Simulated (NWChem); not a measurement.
|  | SMILES | formula | geometry optimised at |
|---|---|---|---|
| A | N#Cc1cscc1 | C5H3NS | PBE0/def2-SVP |
| B | C#Cc1nccs1 | C5H3NS | PBE0/def2-SVP |
| C | C1=CCN=C1 | C4H5N | PBE0/def2-SVP |
| D | C#C/C=N/C | C4H5N | PBE0/def2-SVP |

Q: Rank by dipole moment, lowest first, as NWChem gives it at TPSSh/def2-TZVP. Flexible species stand in one conformer each, which need not be the lowest.

A: D (1.36 D), B (1.64 D), C (2.08 D), A (4.32 D)
